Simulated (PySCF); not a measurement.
These are PBE0-D4/def2-TZVP (PySCF) values and carry that method's errors.

```python
import json, numpy as np
from pyscf import gto, dft
from fastk import lowrank_exchange
atoms = """
N      2.515141    -0.581622     0.004627
C      1.439476    -0.169943    -0.016086
Si    -0.304033     0.470354    -0.017826
O     -1.341757    -0.730967    -0.394635
H     -0.515995     1.030331     1.336098
H     -0.410349     1.491674    -1.074301
H     -1.382481    -1.509828     0.162122
"""
def scf(charge, spin, dm0=None):
    mol = gto.M(atom=atoms, basis='def2-tzvp', ecp={}, charge=charge, spin=spin, verbose=4, max_memory=5040)
    mf = dft.KS(mol, xc='pbe0').density_fit(auxbasis="def2-universal-jkfit")
    mf.disp = 'd4'
    mf.grids.level = 3
    mf.conv_tol = 1e-8
    mf.max_cycle = 60
    mf.kernel(dm0)
    if not mf.converged:
        mf = mf.newton().run(mf.mo_coeff, mf.mo_occ).undo_soscf()
    return mf
mf = scf(0, 0)
lowrank_exchange(mf)  # same exchange matrices as the stock routine, built faster for response steps
e, occ = np.ravel(mf.mo_energy), np.ravel(mf.mo_occ)
ev = 27.211386245988
occupied, empty = np.sort(e[occ > 0]) * ev, np.sort(e[occ == 0]) * ev
print("highest occupied levels (eV):", np.round(occupied[-6:], 3))
print("lowest empty levels (eV):", np.round(empty[:6], 3))
res = dict(converged=bool(mf.converged), energy=mf.e_tot, dispersion=float(mf.get_dispersion()) if mf.do_disp() else 0.0, nlc=bool(mf.do_nlc()), nao=mf.mol.nao, cycles=mf.cycles,
           occupied=occupied[-8:].tolist(), empty=empty[:8].tolist(), dipole=mf.dip_moment().tolist(), s2=float(mf.spin_square()[0]),
           mulliken=mf.mulliken_pop(verbose=3)[1].tolist(), meta_lowdin=mf.mulliken_meta(verbose=3)[1].tolist())
mf.grids = dft.gen_grid.Grids(mf.mol).set(level=1).build()  # coarser grid for the response steps
for singlet, n in ((True, 6), (False, 3)):
    td = mf.TDA(); td.singlet = singlet; td.nstates = n; td.conv_tol = 1e-4; td.kernel(); td.analyze(verbose=3)
    res["singlets" if singlet else "triplets"] = dict(e=(td.e * ev).tolist(), converged=np.ravel(td.converged).tolist(), f=td.oscillator_strength().tolist() if singlet else None)
dm = mf.make_rdm1()
res["vertical"] = []
for charge, spin in [(1, 1)]:
    ion = scf(charge, spin, np.array([dm / 2, dm / 2]) if dm.ndim == 2 else dm.sum(0))
    res["vertical"].append(dict(charge=charge, spin=spin, energy=ion.e_tot, converged=bool(ion.converged), s2=float(ion.spin_square()[0]), homo=float(np.ravel(ion.mo_energy)[np.ravel(ion.mo_occ) > 0].max() * ev)))
json.dump(res, open("result.json", "w"))
```

Output (fastk is a local helper that only speeds up exchange builds; the second block of atomic charges is the meta-Löwdin one):

```
nuclear repulsion = 141.192141908556
number of shells = 58
number of NR pGTOs = 225
number of NR cGTOs = 148
basis = def2-tzvp
ecp = {}

******** <class 'pyscf.df.df_jk.DFRKS'> ********
method = DFRKS
initial guess = minao
damping factor = 0
level_shift factor = 0
DIIS = <class 'pyscf.scf.diis.CDIIS'>
diis_start_cycle = 1
diis_space = 8
diis_damp = 0
SCF conv_tol = 1e-08
SCF conv_tol_grad = None
SCF max_cycles = 60
direct_scf = False
XC library pyscf.dft.libxc version 7.1.2
    S. Lehtola, C. Steigemann, M. J. T. Oliveira, and M. A. L. Marques,  SoftwareX 7, 1–5 (2018)
XC functionals = pbe0
    C. Adamo and V. Barone,  J. Chem. Phys. 110, 6158 (1999)
    M. Ernzerhof and G. E. Scuseria,  J. Chem. Phys. 110, 5029 (1999)
radial grids:
    Treutler-Ahlrichs [JCP 102, 346 (1995); DOI:10.1063/1.469408] (M4) radial grids

becke partition: Becke, JCP 88, 2547 (1988); DOI:10.1063/1.454033
grids dens level: 3
symmetrized grids: False
small_rho_cutoff = 0
Initial guess from minao.
tot grids = 90712
******** <class 'pyscf.df.df.DF'> ********
auxbasis = def2-universal-jkfit
Calc dispersion correction with DFTD4.
Parameters: xc=pbe0, atm=True
init E= -459.425944004604
  HOMO = -0.36075946510223  LUMO = -0.0901204479685684  gap/eV = 7.36446
cycle= 1 E= -459.068872948165  delta_E= 0.357  |g|= 0.763  |ddm|= 2.15
  HOMO = -0.243190150210338  LUMO = -0.033833505468039  gap/eV = 5.69688
cycle= 2 E= -458.817280053913  delta_E= 0.252  |g|= 1.36  |ddm|= 1.11
  HOMO = -0.348370185778142  LUMO = -0.0400775433587534  gap/eV = 8.38907
cycle= 3 E= -459.168864713838  delta_E= -0.352  |g|= 0.195  |ddm|= 0.789
  HOMO = -0.352986914698205  LUMO = -0.043894085806666  gap/eV = 8.41084
cycle= 4 E= -459.174651656132  delta_E= -0.00579  |g|= 0.106  |ddm|= 0.129
  HOMO = -0.353862529675971  LUMO = -0.0438096933206133  gap/eV = 8.43697
cycle= 5 E= -459.176975100337  delta_E= -0.00232  |g|= 0.0172  |ddm|= 0.0589
  HOMO = -0.353265448985547  LUMO = -0.0425951110497251  gap/eV = 8.45377
cycle= 6 E= -459.177040107382  delta_E= -6.5e-05  |g|= 0.00232  |ddm|= 0.0127
  HOMO = -0.353324501974351  LUMO = -0.0426836581997036  gap/eV = 8.45297
cycle= 7 E= -459.177041399302  delta_E= -1.29e-06  |g|= 0.000472  |ddm|= 0.00208
  HOMO = -0.353328585925023  LUMO = -0.0426627939492087  gap/eV = 8.45365
cycle= 8 E= -459.177041452885  delta_E= -5.36e-08  |g|= 8.94e-05  |ddm|= 0.000416
  HOMO = -0.35332672317266  LUMO = -0.0426604822373562  gap/eV = 8.45366
cycle= 9 E= -459.177041454619  delta_E= -1.73e-09  |g|= 2.18e-05  |ddm|= 6.92e-05
  HOMO = -0.353327742413151  LUMO = -0.0426625727849414  gap/eV = 8.45363
Extra cycle  E= -459.17704145452  delta_E= 9.95e-11  |g|= 3.1e-05  |ddm|= 3.02e-05
converged SCF energy = -459.17704145452
highest occupied levels (eV): [-11.829 -11.1   -10.495 -10.134  -9.974  -9.615]
lowest empty levels (eV): [-1.161 -0.397  0.905  1.081  1.692  2.141]
Calc dispersion correction with DFTD4.
Parameters: xc=pbe0, atm=True
Dipole moment(X, Y, Z, Debye): -2.94392,  0.33329,  0.98688
 ** Mulliken atomic charges  **
charge of    0N =     -0.02222
charge of    1C =     -0.24870
charge of    2Si =      0.45356
charge of    3O =     -0.50454
charge of    4H =     -0.01542
charge of    5H =      0.00154
charge of    6H =      0.33579
 ** Mulliken atomic charges  **
charge of    0N =     -0.16247
charge of    1C =     -0.17377
charge of    2Si =      0.89811
charge of    3O =     -0.74008
charge of    4H =     -0.10362
charge of    5H =     -0.08270
charge of    6H =      0.36453
tot grids = 29312

******** <class 'pyscf.tdscf.rks.TDA'> for <class 'pyscf.df.df_jk.DFRKS'> ********
nstates = 6 singlet
deg_eia_thresh = 1.000e-03
wfnsym = None
conv_tol = 0.0001
eigh lindep = 1e-12
eigh level_shift = 0
eigh max_cycle = 100

Excitation energies (eV)
[6.7136567  7.1330507  7.29140838 7.44682248 7.72673756 7.99841346]

** Singlet excitation energies and oscillator strengths **
Excited State   1:      6.71366 eV    184.67 nm  f=0.0018
Excited State   2:      7.13305 eV    173.82 nm  f=0.0052
Excited State   3:      7.29141 eV    170.04 nm  f=0.0077
Excited State   4:      7.44682 eV    166.49 nm  f=0.0004
Excited State   5:      7.72674 eV    160.46 nm  f=0.0002
Excited State   6:      7.99841 eV    155.01 nm  f=0.0081

******** <class 'pyscf.tdscf.rks.TDA'> for <class 'pyscf.df.df_jk.DFRKS'> ********
nstates = 3 triplet
deg_eia_thresh = 1.000e-03
wfnsym = None
conv_tol = 0.0001
eigh lindep = 1e-12
eigh level_shift = 0
eigh max_cycle = 100

Excitation energies (eV)
[5.69876855 6.11576416 6.2290754 ]

** Triplet excitation energies and oscillator strengths **
Excited State   1:      5.69877 eV    217.56 nm  f=0.0000
Excited State   2:      6.11576 eV    202.73 nm  f=0.0000
Excited State   3:      6.22908 eV    199.04 nm  f=0.0000

nuclear repulsion = 141.192141908556
number of shells = 58
number of NR pGTOs = 225
number of NR cGTOs = 148
basis = def2-tzvp
ecp = {}

******** <class 'pyscf.df.df_jk.DFUKS'> ********
method = DFUKS
initial guess = minao
damping factor = 0
level_shift factor = 0
DIIS = <class 'pyscf.scf.diis.CDIIS'>
diis_start_cycle = 1
diis_space = 8
diis_damp = 0
SCF conv_tol = 1e-08
SCF conv_tol_grad = None
SCF max_cycles = 60
direct_scf = False
number electrons alpha = 19  beta = 18
XC library pyscf.dft.libxc version 7.1.2
    S. Lehtola, C. Steigemann, M. J. T. Oliveira, and M. A. L. Marques,  SoftwareX 7, 1–5 (2018)
XC functionals = pbe0
    C. Adamo and V. Barone,  J. Chem. Phys. 110, 6158 (1999)
    M. Ernzerhof and G. E. Scuseria,  J. Chem. Phys. 110, 5029 (1999)
radial grids:
    Treutler-Ahlrichs [JCP 102, 346 (1995); DOI:10.1063/1.469408] (M4) radial grids

becke partition: Becke, JCP 88, 2547 (1988); DOI:10.1063/1.454033
grids dens level: 3
symmetrized grids: False
small_rho_cutoff = 0
tot grids = 90712
******** <class 'pyscf.df.df.DF'> ********
auxbasis = def2-universal-jkfit
Calc dispersion correction with DFTD4.
Parameters: xc=pbe0, atm=True
init E= -459.176439407362
  alpha nocc = 19  HOMO = -0.353327626162492  LUMO = -0.0426613716353712
  beta  nocc = 18  HOMO = -0.366532375306645  LUMO = -0.353327626162489

WARN: HOMO -0.353327626162492 >= LUMO -0.353327626162489

cycle= 1 E= -458.717863979289  delta_E= 0.459  |g|= 0.185  |ddm|= 0.42
  alpha nocc = 19  HOMO = -0.645028434190442  LUMO = -0.299270031284794
  beta  nocc = 18  HOMO = -0.632462486323428  LUMO = -0.562985233562792
  HOMO = -0.632462486323  LUMO = -0.562985233563  gap/eV = 1.89057
cycle= 2 E= -458.725935517371  delta_E= -0.00807  |g|= 0.204  |ddm|= 0.359
  alpha nocc = 19  HOMO = -0.614960554877665  LUMO = -0.27755517831993
  beta  nocc = 18  HOMO = -0.590945008916946  LUMO = -0.530273349299414
  HOMO = -0.590945008917  LUMO = -0.530273349299  gap/eV = 1.65096
cycle= 3 E= -458.733032906198  delta_E= -0.0071  |g|= 0.135  |ddm|= 0.166
  alpha nocc = 19  HOMO = -0.608629194969411  LUMO = -0.266473366509446
  beta  nocc = 18  HOMO = -0.586406004914939  LUMO = -0.522157025473817
  HOMO = -0.586406004915  LUMO = -0.522157025474  gap/eV = 1.74830
cycle= 4 E= -458.739924114152  delta_E= -0.00689  |g|= 0.0502  |ddm|= 0.113
  alpha nocc = 19  HOMO = -0.614923323003525  LUMO = -0.266802925164855
  beta  nocc = 18  HOMO = -0.586106942826858  LUMO = -0.51872865259827
  HOMO = -0.586106942827  LUMO = -0.518728652598  gap/eV = 1.83346
cycle= 5 E= -458.741117156787  delta_E= -0.00119  |g|= 0.0271  |ddm|= 0.051
  alpha nocc = 19  HOMO = -0.612669781525713  LUMO = -0.26665412694601
  beta  nocc = 18  HOMO = -0.584385792779017  LUMO = -0.517394517134861
  HOMO = -0.584385792779  LUMO = -0.517394517135  gap/eV = 1.82293
cycle= 6 E= -458.741537822847  delta_E= -0.000421  |g|= 0.00891  |ddm|= 0.0177
  alpha nocc = 19  HOMO = -0.611908429070208  LUMO = -0.266169091759453
  beta  nocc = 18  HOMO = -0.583658856939439  LUMO = -0.516799323830007
  HOMO = -0.583658856939  LUMO = -0.51679932383  gap/eV = 1.81934
cycle= 7 E= -458.741589457622  delta_E= -5.16e-05  |g|= 0.00443  |ddm|= 0.00878
  alpha nocc = 19  HOMO = -0.612340823012581  LUMO = -0.266367284897451
  beta  nocc = 18  HOMO = -0.58397257382942  LUMO = -0.516528522446997
  HOMO = -0.583972573829  LUMO = -0.516528522447  gap/eV = 1.83525
cycle= 8 E= -458.741611641577  delta_E= -2.22e-05  |g|= 0.00181  |ddm|= 0.00569
  alpha nocc = 19  HOMO = -0.612467816426253  LUMO = -0.266428988250458
  beta  nocc = 18  HOMO = -0.584128846192234  LUMO = -0.516466809698407
  HOMO = -0.584128846192  LUMO = -0.516466809698  gap/eV = 1.84118
cycle= 9 E= -458.741621141017  delta_E= -9.5e-06  |g|= 0.000874  |ddm|= 0.00473
  alpha nocc = 19  HOMO = -0.612489873340508  LUMO = -0.266403018935513
  beta  nocc = 18  HOMO = -0.58418911019593  LUMO = -0.516401782035828
  HOMO = -0.584189110196  LUMO = -0.516401782036  gap/eV = 1.84459
cycle= 10 E= -458.741626350163  delta_E= -5.21e-06  |g|= 0.000838  |ddm|= 0.00415
  alpha nocc = 19  HOMO = -0.61240654215462  LUMO = -0.266354560980628
  beta  nocc = 18  HOMO = -0.584279535456987  LUMO = -0.516384259021976
  HOMO = -0.584279535457  LUMO = -0.516384259022  gap/eV = 1.84752
cycle= 11 E= -458.741630623038  delta_E= -4.27e-06  |g|= 0.000622  |ddm|= 0.00451
  alpha nocc = 19  HOMO = -0.612386631908791  LUMO = -0.266362471840894
  beta  nocc = 18  HOMO = -0.58442104217496  LUMO = -0.516395989372853
  HOMO = -0.584421042175  LUMO = -0.516395989373  gap/eV = 1.85106
cycle= 12 E= -458.741633292944  delta_E= -2.67e-06  |g|= 0.000412  |ddm|= 0.0041
  alpha nocc = 19  HOMO = -0.612294096576346  LUMO = -0.266327033898597
  beta  nocc = 18  HOMO = -0.584492604929894  LUMO = -0.516358820213078
  HOMO = -0.58449260493  LUMO = -0.516358820213  gap/eV = 1.85401
cycle= 13 E= -458.74163491439  delta_E= -1.62e-06  |g|= 0.000341  |ddm|= 0.00401
  alpha nocc = 19  HOMO = -0.612228599407747  LUMO = -0.2663245409375
  beta  nocc = 18  HOMO = -0.584538386837952  LUMO = -0.516360625223754
  HOMO = -0.584538386838  LUMO = -0.516360625224  gap/eV = 1.85521
cycle= 14 E= -458.741635413252  delta_E= -4.99e-07  |g|= 0.000185  |ddm|= 0.00211
  alpha nocc = 19  HOMO = -0.612176157654915  LUMO = -0.266313654763761
  beta  nocc = 18  HOMO = -0.58458194798708  LUMO = -0.516357120726404
  HOMO = -0.584581947987  LUMO = -0.516357120726  gap/eV = 1.85649
cycle= 15 E= -458.741635594624  delta_E= -1.81e-07  |g|= 0.000133  |ddm|= 0.00179
  alpha nocc = 19  HOMO = -0.612183928434806  LUMO = -0.266322461811425
  beta  nocc = 18  HOMO = -0.584579817482903  LUMO = -0.516358639016026
  HOMO = -0.584579817483  LUMO = -0.516358639016  gap/eV = 1.85639
cycle= 16 E= -458.741635601252  delta_E= -6.63e-09  |g|= 0.000101  |ddm|= 0.00019
  alpha nocc = 19  HOMO = -0.612162973065773  LUMO = -0.266314094668038
  beta  nocc = 18  HOMO = -0.584584068712668  LUMO = -0.516354888820842
  HOMO = -0.584584068713  LUMO = -0.516354888821  gap/eV = 1.85661
cycle= 17 E= -458.741635623587  delta_E= -2.23e-08  |g|= 3.85e-05  |ddm|= 0.000407
  alpha nocc = 19  HOMO = -0.612160348429389  LUMO = -0.266313214068092
  beta  nocc = 18  HOMO = -0.584584056461155  LUMO = -0.516356951307927
  HOMO = -0.584584056461  LUMO = -0.516356951308  gap/eV = 1.85655
cycle= 18 E= -458.741635628428  delta_E= -4.84e-09  |g|= 2.28e-05  |ddm|= 0.00011
  alpha nocc = 19  HOMO = -0.612158151773586  LUMO = -0.26631159423369
  beta  nocc = 18  HOMO = -0.584585165475994  LUMO = -0.516357937942239
  HOMO = -0.584585165476  LUMO = -0.516357937942  gap/eV = 1.85656
Extra cycle  E= -458.741635629934  delta_E= -1.51e-09  |g|= 3.75e-05  |ddm|= 6.66e-05
converged SCF energy = -458.741635629934  <S^2> = 0.76404361  2S+1 = 2.0139946
```

Cost: about 50 core-seconds (a rough figure).
